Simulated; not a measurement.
Consider the ligand exchange at the Si–C bond: `CC(N)[SiH2]N` + CH₃OH → `CO[SiH2]N` + `CCN`.

Gas-phase electronic energies from the program, PBE0-D4/def2-TZVP geometries. CBS: MP2 limit from def2 TZ/QZ plus the TZ coupled-cluster correction, frozen cores. This one scheme is used for every species. Functionals use def2-TZVPP. B3LYP here is the variant with VWN-RPA as its local correlation; programs differ in this. Each species was taken in one conformer, which may not be the lowest.

CCSD(T)/CBS gives -121.2 kJ/mol.

**Question.** Another level gave -115.0 kJ/mol. Which?
A. r2SCAN/def2-TZVPP
B. HF/def2-TZVPP
C. PBE0-D4/def2-TZVPP
D. B3LYP/def2-TZVPP

**Answer.** C. PBE0-D4 -115.0, r2SCAN -124.2, B3LYP -131.0, HF/def2-TZVPP -144.8 kJ/mol.

Largest T1 diagnostic among the species: 0.011.

The D4 term adds +6.9 kJ/mol with B3LYP and +3.8 kJ/mol with PBE0; it sums over pairs of atoms, weighted by their polarisabilities, and B3LYP, whose exchange is more repulsive, gets the larger term. From PBE to PBE0 (25 % exact exchange), in def2-TZVPP and without D4, ΔE moves by −3.1 kJ/mol.

CCSD(T)/CBS has its own doubt, a few kJ/mol and more with outer-core shells, so smaller differences from it don't rank the levels.

Wall times of runs on species here (6 to 15 atoms): PBE0-D4/def2-TZVPP single point (4 runs), 1.2 to 3.4 s each on 2 to 4 threads; PBE0-D4/def2-TZVP vibrational analysis (2 runs), 29 to 47 s each on 2 threads. They ran on AMD EPYC 7R13 or Arm Neoverse V2 (where recorded). Some hosts were shared, so the times are rough. The program was a development build.
